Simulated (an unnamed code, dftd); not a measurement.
System: Si2NH6, charge 0, doublet. Si2NH6 (SMILES [SiH2]([NH])[SiH3], doublet).
B3LYP-D3(BJ)/def2-TZVP minimum from the unnamed code:
```xyz
9

Si     1.4106     0.4687     0.0119
Si    -0.6387    -0.7091    -0.1185
N     -1.8371     0.5199     0.1230
H      2.5296    -0.4847    -0.1923
H      1.4657     1.5208    -1.0278
H      1.5439     1.0900     1.3509
H     -0.6191    -1.8162     0.8772
H     -0.7900    -1.2804    -1.4761
H     -2.0770     0.6977     1.1001
```
Charge 0, spin multiplicity 2.

Property: atomisation energy (electronic, to ground-state atoms), in kcal/mol. Radicals and triplets start from unrestricted determinants; spin-orbit coupling is neglected. Correlated methods leave the cores frozen. No relativity. Double hybrids freeze cores in their MP2 part. For partners of very few electrons the exact lower level stands in for a higher one.

| level | program | atomisation energy (kcal/mol) |
|---|---|---|
| PBE-D3(BJ)/def2-TZVPD | unnamed code + dftd3 | 613.4 |
| PBE/def2-TZVPD | unnamed code | (withheld) |
| B3LYP-D4/def2-TZVPD | unnamed code + dftd4 | 617.5 |
| B3LYP/def2-TZVPD | unnamed code | 611.1 |
| PBE0-D3(BJ)/def2-TZVPD | unnamed code + dftd3 | 607.2 |
| PBE0-D4/def2-TZVPD | unnamed code + dftd4 | 606.8 |
| r2SCANh-D4/def2-TZVPD | unnamed code + dftd4 | 610.9 |
| r2SCANh/def2-TZVPD | unnamed code | 609.9 |
| B2PLYP-D4/def2-TZVPD | unnamed code + dftd4 | 604.6 |
| B2PLYP/def2-TZVPD | unnamed code | 601.9 |
| MP2/cc-pV(D+d)Z | unnamed code | 546.1 |
| CCSDT(Q)/cc-pV(D+d)Z | unnamed code | (withheld) |

**Question.** Complete the blanks.

**Answer.** 
- PBE/def2-TZVPD, atomisation energy (kcal/mol): 609.2
- CCSDT(Q)/cc-pV(D+d)Z, atomisation energy (kcal/mol): 555.1
